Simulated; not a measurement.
`C[O][Ti]([OH])([F])[F]` + `O=C/C=C\O` → `[OH][Ti-]1([F])([F])[O]C=CC=[O+]1` + CH₃OH  (ligand exchange at a Ti–O bond)

Computed with an electronic-structure code on PBE0-D4/def2-TZVP structures; ΔE is electronic, products minus reactants. CCSD(T)/CBS is the MP2 limit (def2-TZVPP, def2-QZVPP) plus CCSD(T) − MP2 in def2-TZVPP, frozen cores. This one scheme is used for every species. DFT in def2-TZVPP. B3LYP here is the variant with VWN-RPA as its local correlation; programs differ in this. For Ti outer-core shells are correlated without core-valence functions, which leaves a few kJ/mol of doubt a bond. Scalar relativity is left out up to krypton. One conformer a species, not always the lowest.

(1) Is it downhill or uphill in electronic energy at CCSD(T)/CBS, and by how much? (An estimate is asked.)

(2) What do these levels give: PBE-D4, r2SCAN-D4, PBE0-D4, B3LYP-D4, ωB97M-V, B2PLYP, CCSD/def2-TZVPP, CCSD(T)/def2-TZVPP, HF/def2-QZVPP, MP2/def2-QZVPP, HF/CBS(def2), CCSD/CBS(def2)? (An estimate is asked.)

Largest T1 diagnostic among the species: 0.023, so the coupled-cluster value is less sure than usual.

Results:

(1) Computed: Downhill: ΔE = -28.8 kJ/mol.

(2) The program gave: PBE-D4 -8.4, r2SCAN-D4 -22.3, PBE0-D4 -17.4, B3LYP-D4 -19.7, ωB97M-V -23.1, B2PLYP -13.1, CCSD/def2-TZVPP -26.4, CCSD(T)/def2-TZVPP -24.2, HF/def2-QZVPP -40.8, MP2/def2-QZVPP -15.6, HF/CBS(def2) -40.8, CCSD/CBS(def2) -31.0 kJ/mol.

From PBE to PBE0 (25 % exact exchange), in def2-TZVPP and without D4, ΔE moves by −9.7 kJ/mol. The D4 term adds −10.2 kJ/mol with B3LYP and −5.7 kJ/mol with PBE0; it sums over pairs of atoms, weighted by their polarisabilities, and B3LYP, whose exchange is more repulsive, gets the larger term.

Wall-clock times of runs on species here (6 to 13 atoms): PBE0-D4/def2-TZVPP single point (4 runs), 1.2 to 8 s each on 2 to 4 threads, plus one NVIDIA H100 GPU for 2 of the runs; CCSD(T)/def2-QZVPP single point, 87 s on 2 threads. The processor was AMD EPYC 7R13 (where recorded). Some hosts and some GPUs were shared, and the program was a development build.
